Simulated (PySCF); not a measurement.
Spectrum to structure. Theory: PySCF 2.14.0, density-fitted response routines, TDDFT wB97X-D/def2-SVPD, vertical, gas phase, core orbitals frozen in the response. Geometries: GFN2-xTB, one conformer each.

```json
{"state": "S1", "E (eV)": "4.03", "f": "0.0058", "main configurations (H = HOMO, L = LUMO)": "H-1→L (97%)"}
{"state": "S2", "E (eV)": "4.32", "f": "0.100", "main configurations (H = HOMO, L = LUMO)": "H→L (81%)"}
{"state": "S3", "E (eV)": "4.78", "f": "0.0023", "main configurations (H = HOMO, L = LUMO)": "H-1→L+1 (93%)"}
{"state": "S4", "E (eV)": "5.03", "f": "0.043", "main configurations (H = HOMO, L = LUMO)": "H-2→L (58%), H→L+1 (28%), H→L (10%)"}
{"state": "S5", "E (eV)": "5.18", "f": "0.0073", "main configurations (H = HOMO, L = LUMO)": "H-3→L (89%)"}
{"state": "S6", "E (eV)": "5.70", "f": "0.662", "main configurations (H = HOMO, L = LUMO)": "H→L+1 (44%), H-2→L (28%), H-2→L+1 (20%)"}
{"state": "S7", "E (eV)": "5.77", "f": "0.133", "main configurations (H = HOMO, L = LUMO)": "H-2→L+1 (58%), H→L+1 (22%)"}
{"state": "S8", "E (eV)": "6.03", "f": "0.0000", "main configurations (H = HOMO, L = LUMO)": "H-5→L (88%)"}
```

Triplets computed (Tamm–Dancoff): 3.12, 3.48, 3.51 eV.

Problem. Which structure fits? All have the formula C7H8NP.
A. `C#CC1=CN(CC)C=P1`
B. `C=Cc1nccpc1C`
C. `C1=CC(P2CC2)=CC=N1`

Solution. B. Its S1, at 4.03 eV, is the lowest among the candidates; the nearest of the others has S1 at 4.89 eV. S1 is HOMO-1→LUMO (97%). Löwdin shares by element: HOMO carbon 63% or more (atoms not listed hold the other 37%); LUMO phosphorus 29%, carbon 26% or more, nitrogen 15% (atoms not listed hold the other 30%). At the same level the other candidates give, for their lowest levels:
- `C#Cc1cn(CC)cp1`: 5.23 eV (f 0.077); 5.34 eV (f 0.008); 5.69 eV (f 0.002); 5.82 eV (f 0.306); 5.98 eV (f 0.003); T1 3.64 eV; HOMO -8.18, LUMO 1.17 eV
- `c1cc(P2CC2)ccn1`: 4.89 eV (f 0.007); 5.24 eV (f 0.001); 5.52 eV (f 0.033); 5.77 eV (f 0.161); 6.28 eV (f 0.003); T1 4.25 eV; HOMO -9.01, LUMO 0.63 eV

Shape of the structure used: `[CH2:1]=[CH:2][c:3]1[n:4][cH:5][cH:6][p:7][c:8]1[CH3:9]`: C1–C2–C3–N4 0°.

Time and hardware: 3 timed runs behind this (TDDFT wB97X-D/def2-SVPD; inputs of 17 atoms) took 44 s to 2.9 min of wall time each, on one thread of Arm Neoverse N1 or Intel Xeon 6975P-C (where recorded). Some hosts were shared, so the times are rough.
